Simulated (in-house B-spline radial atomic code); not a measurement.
A radial electron density 4πr²n(r) was computed for an atom or ion in its tabulated ground configuration with a B-spline radial code for spherical atoms; method: Dirac-Hartree-Fock, average of configuration. Columns: r (bohr), 4πr²n(r) (electrons per bohr), bar.

```
0.000202    3.914 #
0.000251    5.414 #
0.000311     7.38 ##
0.000385    9.955 ##
0.000478    13.38 ###
0.000593    17.81 ####
0.000735     23.5 #####
0.000911    30.72 #######
 0.00113    39.82 #########
  0.0014    50.94 ############
 0.00174     64.5 ###############
 0.00216    80.18 ##################
 0.00267     97.3 ######################
 0.00332    115.8 ##########################
 0.00411    133.2 ##############################
  0.0051    148.2 ##################################
 0.00632    157.9 ####################################
 0.00784    160.7 ####################################
 0.00972    156.3 ###################################
  0.0121    147.2 #################################
   0.015    139.9 ################################
  0.0185    141.5 ################################
   0.023    156.1 ###################################
  0.0285    178.5 ########################################
  0.0354    194.3 ############################################
  0.0439    189.8 ###########################################
  0.0544    169.7 ######################################
  0.0675    158.9 ####################################
  0.0837    174.3 #######################################
   0.104    192.8 ############################################
   0.129    175.3 ########################################
    0.16    135.1 ###############################
   0.198    125.3 ############################
   0.245    142.6 ################################
   0.304    130.3 #############################
   0.377    84.27 ###################
   0.468    54.59 ############
    0.58    49.12 ###########
    0.72    40.83 #########
   0.893    27.45 ######
    1.11    18.07 ####
    1.37    11.47 ###
     1.7    5.281 #
    2.11     1.47 
    2.62   0.2158 
    3.25  0.01471 
    4.03 0.0003902 
    4.99 3.32e-06
```

Question: Which atom or ion is it?
A. No9+
B. Es8+
C. Fm8+
D. Bk8+

Answer: B. The area under the curve, ∫4πr²n dr = ∫r·4πr²n d(ln r) on this logarithmic grid, is 91 electrons, which only this option has. The configuration is [Rn] 5f5.

Cost: a run of the calculation behind this took 1.4 s on one thread (processor not recorded).
